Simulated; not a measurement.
Values are calculated unless marked as measured or tabulated.
The mean radii <r> (bohr) of the occupied orbitals of an atom or ion are listed with their occupations. Code: a radial shooting solver on a logarithmic mesh with Libxc functionals. Model: scalar-relativistic Kohn-Sham, BLYP, spin-polarised, spherical densities, finite nucleus; Fermi nuclear charge, rms radius of each element as measured or else 0.836 A^(1/3) + 0.57 fm.

orbital  occ.      <r>
1s up       1  0.01554
1s down     1  0.01554
2s up       1  0.06527
2s down     1  0.06527
2p up       3  0.05953
2p down     3  0.05953
3s up       1   0.1658
3s down     1   0.1658
3p up       3   0.1672
3p down     3   0.1671
3d up       5   0.1507
3d down     5   0.1506
4s up       1   0.3277
4s down     1   0.3276
4p up       1   0.3381

Name the element and its charge. Open shells, if any, are filled with parallel spins first.

Answer. Z = 84, polonium, charge +53: Po53+ in [Ar] 3d10 4s2 4p1. The 1s radius gives Z: for a bare nucleus <r> = (2 gamma + 1)/(2Z) with gamma = sqrt(1 - (Z/c)^2), 0.01536 bohr for Z = 84, and screening makes it slightly larger (0.01554 here). The occupations add up to 31, and the charge is Z minus that.

Cost: the calculation behind this took 0.18 s (wall time) on one thread (processor not recorded).
